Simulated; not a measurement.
Consider the redistribution: `N[Si](F)(F)Cl` + `COB(F)Cl` → `CO[Si](N)(F)Cl` + `FB(F)Cl`.

Computed with an electronic-structure code on PBE0-D4/def2-TZVP structures; ΔE is electronic, products minus reactants. CCSD(T)/CBS adds triple-zeta CCSD(T) − MP2 to the extrapolated MP2 energy (def2 sets, frozen cores). This one scheme is used for every species. DFT in def2-TZVPP. One conformer a species, not always the lowest.

Q: Is it downhill or uphill in electronic energy at CCSD(T)/CBS, and by how much? (Best estimate.)

A: the program gave: Uphill: ΔE = +33.0 kJ/mol.

Q: What do these levels give: LDA (SPW92), BLYP-D4, r2SCANh-D4, r2SCAN0-D4, r2SCAN0, HF/def2-TZVPP? (Estimate.)

A: the program gave: LDA (SPW92) 35.2, BLYP-D4 30.2, r2SCANh-D4 32.0, r2SCAN0-D4 31.5, r2SCAN0 32.4, HF/def2-TZVPP 28.7 kJ/mol.

Largest T1 diagnostic among the species: 0.012.

Leaving LDA and LC-ωPBE aside and taking each functional with its dispersion term where it has one, the values, not all of them listed here, spread over 3.0 kJ/mol, from BHLYP-D4 to r2SCAN-D4. At CCSD(T), def2-SVP lies −8.7 kJ/mol from the extrapolated value and def2-TZVPP −2.5 kJ/mol.

Wall-clock times of runs on species here (4 to 11 atoms): BLYP-D4/def2-TZVPP single point (4 runs), 0.95 to 3.5 s each; PBE0-D4/def2-TZVP vibrational analysis (3 runs), 17 s to 2.9 min each. They ran on 2 to 4 threads of Arm Neoverse V2 (where recorded). Some hosts were shared with other jobs. The program was a development build.
